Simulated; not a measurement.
Relaxations of different proposals for one formula. TaF5. Multiplicity 1 throughout.

Level of theory: B3LYP (VWN5)/def2-TZVP with def2 ECPs, restricted.

```json
[
 {"": "A", "start": "square pyramidal", "first stationary point": "first-order saddle (C4v; square pyramidal; against the end: sorted bond angles differing by up to 32°)", "final structure": "same bonds, trigonal bipyramidal", "point group": "D3h", "ΔE (kcal/mol)": "0.0"},
 {"": "B", "start": "pentagonal planar", "first stationary point": "saddle of order 2 (D5h; pentagonal planar; against the end: F–Ta 1.92 against 1.86/1.89 Å; sorted bond angles differing by up to 54°)", "final structure": "same bonds, trigonal bipyramidal", "point group": "D3h", "ΔE (kcal/mol)": "0.0"},
 {"": "C", "start": "trigonal bipyramidal", "first stationary point": "minimum", "final structure": "same bonds, trigonal bipyramidal", "point group": "D3h", "ΔE (kcal/mol)": "0.0"}
]
```

A symmetric start tends to keep its symmetry and may stop on a saddle point; such points were followed down their imaginary modes. ΔE is the electronic energy of the final structure above the lowest one found. Bonds are judged by distance (1.2 times the sum of covalent radii, 1.32 for bridging hydrogen, 1.5 where pieces are held stiffly; atoms across a flat four-ring of two O, N, S or halogen bridges, and doubly bridged s-block atoms, are not joined). These are local relaxations, not a global search.
Spin–orbit coupling is left out, which matters for heavy atoms.
